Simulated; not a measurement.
A geometry optimisation was started from the structure below. S4Si, start arrangement: trapezoid, atoms in the order S-Si-S-S-S.

```xyz
5

S     -2.1810    -0.7590     0.0000
Si    -1.0905     1.1385     0.0000
S      0.0000    -0.7590     0.0000
S      1.0905     1.1385     0.0000
S      2.1810    -0.7590     0.0000
```
Charge 0, spin multiplicity 1.

The numbers are results of PBE0-D3(BJ)/def2-TZVP, restricted, not measurements.

After 15 energy evaluations the energy has fallen by 204.9 kJ/mol and it ends as a complex of S3 + SSi (closest contact Si2···S4 3.0 Å). Against the start: No longer counted as bonds: S1–S3 (2.18 → 3.59 Å), Si2–S3 (2.19 → 3.61 Å), Si2–S4 (2.18 → 2.99 Å). The end point (Cs): not proven a minimum (small imaginary modes left: 10i cm⁻¹).

Final geometry:
```xyz
5

S     -2.7517    -0.2972     0.0000
Si    -1.7838     1.3771     0.0000
S      0.7097    -1.2373     0.0000
S      1.1426     0.7754     0.0000
S      2.6832    -0.6180     0.0000
```

Another start of this set ends 270.4 kJ/mol lower at this level (planar, 5 bonds (1 S with 1 neighbour, 3 S with 2 neighbours, 1 Si with 3 neighbours); C2v). The multiplicity was held at 1; other spin states were not compared, and one may lie lower. Bonds are judged by distance (1.2 times the sum of covalent radii, 1.32 for bridging hydrogen, 1.5 where pieces are held stiffly; atoms across a flat four-ring of two O, N, S or halogen bridges, and doubly bridged s-block atoms, are not joined).
